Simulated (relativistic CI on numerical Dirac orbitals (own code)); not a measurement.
## Ra LX: computed level list

Calculated at this level of theory: Dirac-Coulomb-Breit CI, separate exchange-only KLI orbitals for each configuration, QED by a radiative potential, unscaled Slater integrals (own radial code, finite nucleus).

Configurations in the expansion (outside the closed core [Ar]): 3d10 4s, 3d10 4p, 3d10 4d, 3d10 4f, 3d10 5s, 3d10 5p, 3d10 5d, 3d10 5f, 3d10 5g, 3d9 4p2, 3d10 6s, 3d9 4s2, 3d8 4s 4p2, 3d10 6p, 3d9 4p 4d, 3d10 6d. Levels of other configurations are missing.

The lowest level is 3d10 4s 2S_1/2, with 100 % of that term; Hund's rules for 3d10 4s give 2S with J = 1/2, in agreement.

```tsv
No.	Configuration	Term	J	E (10³ cm⁻¹)	%	Lifetime (s)
1	3d10 4s	2S	1/2	0.0	100	
2	3d10 4p	2P°	1/2	1086.4	100	1.28e-11
3	3d10 4p	2P°	3/2	3137.2	100	5.01e-13
4	3d10 4d	2D	3/2	4734.5	100	3.35e-13
5	3d10 4d	2D	5/2	5161.1	100	1.54e-12
6	3d10 4f	2F°	5/2	6843.4	100	1.87e-12
7	3d10 4f	2F°	7/2	6967.1	100	2.87e-12
8	3d10 5s	2S	1/2	12945.9	100	3.66e-14
9	3d10 5p	2P°	1/2	13477.6	100	4.09e-14
10	3d10 5p	2P°	3/2	14452.3	100	8.22e-14
11	3d10 5d	2D	3/2	15222.2	100	6.52e-14
12	3d10 5d	2D	5/2	15431.2	100	5.19e-14
13	3d10 5f	2F°	5/2	16183.6	100	2.93e-14
14	3d10 5f	2F°	7/2	16253.3	100	2.90e-14
15	3d10 5g	2G	7/2	16660.5	100	1.61e-14
16	3d10 5g	2G	9/2	16690.7	100	1.63e-14
17	3d9 4s2	2D	5/2	19436.1	99	5.00e-11
18	3d10 6s	2S	1/2	19451.7	100	4.13e-14
19	3d10 6p	2P°	1/2	19748.3	100	4.43e-14
20	3d10 6p	2P°	3/2	20288.2	100	8.26e-14
21	3d9 4s2	2D	3/2	20665.6	99	1.10e-11
22	3d10 6d	2D	3/2	20717.2	100	6.55e-14
23	3d10 6d	2D	5/2	20835.3	100	5.36e-14
24	3d9 4p2(1S)	2D	5/2	21611.8	36	
25	3d9 4p2(1S)	2D	3/2	22854.5	41	
26	3d9 4p2(3P)	4D	7/2	23591.5	47	
27	3d9 4p2(3P)	2D	3/2	23621.4	33	
28	3d9 4p2(3P)	2F	5/2	23629.8	45	
29	3d9 4p2(1D)	2G	9/2	23643.0	66	
30	3d9 4p2(1D)	2P	3/2	23667.1	52	
31	3d9 4p2(1D)	2D	5/2	23672.3	61	
32	3d9 4p2(1D)	2P	1/2	23672.9	50	
33	3d9 4p2(1D)	2F	7/2	23688.0	71	
34	3d9 4p2(3P)	4D	1/2	24803.2	80	
35	3d9 4p2(3P)	4F	3/2	24845.4	43	
36	3d9 4p2(3P)	4F	5/2	24851.7	55	
37	3d9 4p2(1D)	2G	7/2	24877.1	60	
38	3d9 4p2(1D)	2P	1/2	24897.4	43	
39	3d9 4p2(1D)	2F	5/2	24918.5	52	
40	3d9 4p2(1D)	2D	3/2	24925.2	42	
41	3d9 4p 4d	4P°	1/2	25058.2	60	
42	3d9 4p 4d	4D°	3/2	25086.8	36	
43	3d9 4p 4d	2H°	9/2	25099.0	40	
44	3d9 4p 4d	4F°	5/2	25121.9	32	
45	3d9 4p 4d	4G°	7/2	25129.1	28
```

Energies count from the lowest computed level; ° marks odd parity; lifetimes are radiative, by E1, M1, E2, M2 decay to levels of this space only; some are left blank where a channel outside the calculation adds to the decay or the decay crosses a small, uncertain gap. Percentages are summed over parent terms; the parents shown are those of the largest component, closed shells are left out there.

The mean weight of the leading LS term, summed over parents, in these 45 levels is 75 %, and that of the leading jj configuration (from the same eigenvectors) 100 %, so jj coupling describes them better and the LS labels are nominal.

At this charge energies of transitions that change n are usually good to better than 1 %, and those within a shell (Δn = 0) to a few per cent.

LS names give the leading component of a level, which can be under half, so a name can repeat, a term be missing and a line seem to break the LS rules.

The run behind this needed 0.88 s on one thread (processor not recorded).
